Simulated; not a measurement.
Molecule: ZnH₂ (charge 0, singlet). SMILES: [ZnH2]

Atoms: Zn1, H2, H3. Bonds: Zn1-H2, Zn1-H3.

Optimised bond lengths (Å) and angles (degrees) at several levels: SVWN5/def2-TZVP with the program; PBE/def2-TZVP with the program; r2SCAN/def2-TZVP with the program; B3LYP-D3(BJ)/def2-TZVP with the program; PBE0/def2-TZVP with the program.

```tsv
coordinate	SVWN5/def2-TZVP	PBE/def2-TZVP	r2SCAN/def2-TZVP	B3LYP-D3(BJ)/def2-TZVP	PBE0/def2-TZVP
Zn1-H2	[?]	1.546	1.532	1.544	1.544
H2-Zn1-H3	180.0	180.0	180.0	180.0	180.0
```

**Question.** What belongs in the gap?

**Answer.** 
- Zn1-H2, SVWN5/def2-TZVP: 1.530
